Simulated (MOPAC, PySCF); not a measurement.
[Cu(CO)(OH)], neutral singlet in the gas phase. 

Cartesian coordinates (Å):
```xyz
5

Cu    -0.0446    -0.0857     0.0189
O     -1.8033    -2.3064     0.7369
C     -1.0864    -1.4533     0.4507
O      1.0025     1.2655    -0.4154
H      0.5807     2.1418    -0.3860
```
Charge 0, spin multiplicity 1.

All levels are single points at this geometry (TPSS-D3(BJ)/def2-SVP); Pople sets use spherical d functions. Orbital energies aren't observables, and empty levels follow the basis.

```json
[
 {"level": "B3LYP-D3(BJ)/def2-TZVP in PySCF", "HOMO (eV)": "-6.97", "LUMO (eV)": "-2.59", "gap (eV)": "4.38", "dipole (D)": "3.10", "vertical IE, Delta-SCF (eV)": "–"},
 {"level": "TPSSh-D3(BJ)/def2-TZVP in PySCF", "HOMO (eV)": "-6.43", "LUMO (eV)": "-2.73", "gap (eV)": "3.70", "dipole (D)": "2.79", "vertical IE, Delta-SCF (eV)": "–"},
 {"level": "B3LYP/3-21G in PySCF", "HOMO (eV)": "-5.91", "LUMO (eV)": "-1.52", "gap (eV)": "4.39", "dipole (D)": "1.33", "vertical IE, Delta-SCF (eV)": "–"},
 {"level": "B3LYP/LANL2DZ in PySCF", "HOMO (eV)": "-6.77", "LUMO (eV)": "-2.90", "gap (eV)": "3.87", "dipole (D)": "3.37", "vertical IE, Delta-SCF (eV)": "–"},
 {"level": "BP86/6-31G* (LANL2DZ on Cu) in PySCF", "HOMO (eV)": "-5.70", "LUMO (eV)": "-3.20", "gap (eV)": "2.50", "dipole (D)": "2.50", "vertical IE, Delta-SCF (eV)": "–"},
 {"level": "M06-2X/6-31G* (LANL2DZ on Cu) in PySCF", "HOMO (eV)": "-8.04", "LUMO (eV)": "-1.41", "gap (eV)": "6.63", "dipole (D)": "4.14", "vertical IE, Delta-SCF (eV)": "–"},
 {"level": "PBE/6-31G* (LANL2DZ on Cu) in PySCF", "HOMO (eV)": "-5.59", "LUMO (eV)": "-3.09", "gap (eV)": "2.50", "dipole (D)": "2.49", "vertical IE, Delta-SCF (eV)": "9.28"},
 {"level": "SVWN5/6-31G* (LANL2DZ on Cu) in PySCF", "HOMO (eV)": "-5.83", "LUMO (eV)": "-3.36", "gap (eV)": "2.47", "dipole (D)": "2.48", "vertical IE, Delta-SCF (eV)": "9.66"},
 {"level": "HF/3-21G in PySCF", "HOMO (eV)": "-9.12", "LUMO (eV)": "0.02", "gap (eV)": "9.14", "dipole (D)": "3.61", "vertical IE, Delta-SCF (eV)": "–"},
 {"level": "HF/6-31G* (LANL2DZ on Cu) in PySCF", "HOMO (eV)": "-10.28", "LUMO (eV)": "0.90", "gap (eV)": "11.18", "dipole (D)": "4.84", "vertical IE, Delta-SCF (eV)": "7.91"},
 {"level": "HF/STO-3G in PySCF", "HOMO (eV)": "-5.66", "LUMO (eV)": "4.37", "gap (eV)": "10.04", "dipole (D)": "0.78", "vertical IE, Delta-SCF (eV)": "–"},
 {"level": "PM6 in MOPAC", "HOMO (eV)": "-9.02", "LUMO (eV)": "-0.47", "gap (eV)": "8.55", "dipole (D)": "5.48", "vertical IE, Delta-SCF (eV)": "–"},
 {"level": "PM7 in MOPAC", "HOMO (eV)": "-8.56", "LUMO (eV)": "-0.84", "gap (eV)": "7.72", "dipole (D)": "7.43", "vertical IE, Delta-SCF (eV)": "–"}
]
```
